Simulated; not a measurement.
`C[SiH2]CF`. Total charge 0; spin multiplicity 1.

Z-matrix (Å, degrees):
```
C
Si 1 1.866
H 1 1.092 2 111.1
H 1 1.093 2 111.0 3 -120.4
H 1 1.092 2 110.2 3 119.9
C 2 1.896 1 110.5 3 -177.3
H 2 1.488 1 110.8 3 -56.7
H 2 1.491 1 111.4 3 64.3
F 6 1.395 2 110.1 1 56.9
H 6 1.096 2 111.3 1 -62.7
H 6 1.095 2 111.7 1 177.0
```

**Question.** List the harmonic frequencies (cm⁻¹, unscaled) at PBE0-D4/def2-TZVP. (Best estimate.)

**Answer.** Computed: 86, 142, 180, 281, 483, 594, 630, 691, 766, 848, 883, 909, 944, 1056, 1246, 1278, 1315, 1449, 1452, 1463, 2203, 2219, 3037, 3054, 3090, 3139, 3142.

**Question.** Is this a minimum?

**Answer.** Yes, all 27 modes are real.

**Question.** Give the ideal-gas thermochemistry at 298.15 K and 1 bar (rigid rotor, harmonic oscillator; point group C1, symmetry number 1).

**Answer.** Zero-point energy 218.8 kJ/mol; H(298) − E = 237.9 kJ/mol; entropy 326.1 J/(mol·K), of which translation 163.2, rotation 107.3, vibration 55.6; G(298) − E = 140.7 kJ/mol. Modes under 100 cm⁻¹ are hindered rotations or soft bends, so the harmonic entropy is rough.

**Question.** And at 400, 500, 600, 800 and 1000 K?

**Answer.** 
```tsv
T (K)	H − E (kJ/mol)	S (J/mol/K)	G − E (kJ/mol)
400	249.0	358.0	105.8
500	262.0	386.9	68.6
600	276.6	413.5	28.5
800	309.9	461.3	-59.1
1000	347.3	502.8	-155.6
```

Wall-clock times of runs on this molecule (11 atoms): PBE0-D4/def2-TZVP relaxation, 26 s; PBE0-D4/def2-TZVP vibrational analysis, 3.1 min. They ran on 2 threads of Arm Neoverse V1. The hosts were shared, and the program was a development build.
